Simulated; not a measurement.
Ideal-gas functions of C₂H₄SiTe (`C=C1[SiH2][Te]1`) at 298.15 K and 1 bar, from a frequency run at PBE0-D4/def2-TZVP.

Molar mass 183.74 g/mol, point group Cs (symmetry number 1), electronic degeneracy 1, moments of inertia 104.166, 212.103, 310.144 u Å². Harmonic wavenumbers (cm⁻¹, unscaled): 239, 266, 343, 443, 503, 571, 649, 672, 672, 931, 942, 1048, 1432, 1699, 2238, 2256, 3131, 3215.

Use S(trans) = R[1.5 ln M + 2.5 ln T − 1.1517]; rotational temperatures θ = 24.2544 K / I; S(rot) = R[ln(√π/σ · √(T³/θAθBθC)) + 1.5]; for each mode x = 1.438777 ν̃/T, S = R[x/(eˣ − 1) − ln(1 − e⁻ˣ)] and H = RT x/(eˣ − 1); 1 cm⁻¹ = 0.0119627 kJ/mol; R = 8.31446 J/(mol·K).

By hand: the entropy, in J/(mol·K).

Translation 173.9. Rotation: θ = 0.2328, 0.1144, 0.0782 K, giving 114.0. Vibration, mode by mode: 7.57, 6.79, 5.01, 3.42, 2.72, 2.10, 1.56, 1.43, 1.43, 0.52, 0.49, 0.32, 0.07, 0.02, 0.00, 0.00, 0.00, 0.00, in all 33.5. Electronic 0.0. Sum 321.4 J/(mol·K).

By hand: H − E and G − E in kJ/mol, counted from the electronic energy.

Zero-point energy ½ × 21250 × 0.0119627 = 127.1; thermal vibration 6.6; translation, rotation and pV give 4 RT = 9.9. H − E = 143.6 kJ/mol, and G − E = 143.6 − 298.15 × 321.4/1000 = 47.8 kJ/mol.

Vibration gives 10 % of the entropy.

Wall-clock times of runs on this molecule (8 atoms): PBE0-D4/def2-TZVP relaxation, 27 s; PBE0-D4/def2-TZVP vibrational analysis, 2 min. They ran on 2 threads of AMD EPYC 9B14. The hosts were shared, and the program was a development build.
